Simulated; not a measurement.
The same path of CH₄OSi₂ (8 atoms, charge 0, multiplicity 1) was run 3 times with different band settings. Lost on the way: Si4–H7. Made: O3–H7.

Method: UKS B3LYP-D4/6-31G*.

Relaxed end points:

```xyz
8
Properties=species:S:1:pos:R:3
Si -0.102 1.847 -0.009
C -0.211 0.115 -0.016
O -1.182 -0.822 0.381
Si 0.336 -1.590 0.118
H 1.081 2.389 -0.710
H -1.332 2.671 -0.034
H 0.996 -2.126 1.325
H 0.414 -2.485 -1.055
```

```xyz
8
Properties=species:S:1:pos:R:3
Si -0.089 1.551 -0.204
C 0.211 -0.137 -0.062
O -0.650 -1.068 0.693
Si 1.083 -1.791 -0.257
H 0.871 2.377 -0.958
H -1.138 2.251 0.572
H -0.513 -0.929 1.647
H 0.225 -2.254 -1.432
```

Common settings: spring 5.0 eV/Å²; optimiser quadratic models (default); force threshold 0.03 eV/Å; iteration limit 60; end points relaxed.

| run | movable images | climbing image | start path |
| --- | --- | --- | --- |
| 1 | 5 | yes | through a guess of the saddle point |
| 2 | 6 | no | through a guess of the saddle point |
| 3 | 5 | yes | straight line |

Q: What does each run give, and how far can it be trusted?

A: Run 1: converged after 14 iterations, highest image 2.280 eV above the first end. A vibrational analysis at the climbing image gives one clearly imaginary mode, 1473i cm⁻¹: a first-order saddle point.
Run 2: not converged after 60 iterations, highest image 3.194 eV above the first end. The band didn't meet its force threshold, so its energies are provisional: the largest band force was still 2.13 eV/Å, and over the last iterations the top moved between 3.19 and 3.35 eV. Neighbouring images lie up to 2.7 Å apart, so the band is torn or far too coarse. Inner images lie below an end point, which means an intermediate or an end that isn't the lowest structure nearby.
Run 3: converged after 15 iterations, highest image 2.280 eV above the first end. Another band between the same ends (5 images) ends at a top of the same energy, where a vibrational analysis finds 1 clearly imaginary mode.
The orbitals stay closed-shell, which can raise the energy where a bond breaks towards radicals; this wasn't checked here.

Time and hardware: 6 timed runs behind this (1 unconverged or failed) lasted 28 s to 17 min of wall time each (median 2.4 min), on 2 threads of AMD EPYC 7R43 (Zen 3). Of these: B3LYP-D4/6-31G* relaxation (2 runs, 8 atoms), 28 to 35 s each; B3LYP-D4/6-31G* vibrational analysis, 71 s; B3LYP-D4/6-31G* path search (2 runs, 8 atoms), 3.7 to 4.1 min each. Launch command: `dft run input.yaml --threads 2 --pin off --max-ram 3072MiB --backend cpu --events-out ev --progress --plain --runs-dir out`. This isn't a like-for-like benchmark. The hosts were shared with other jobs. The program was a development build.
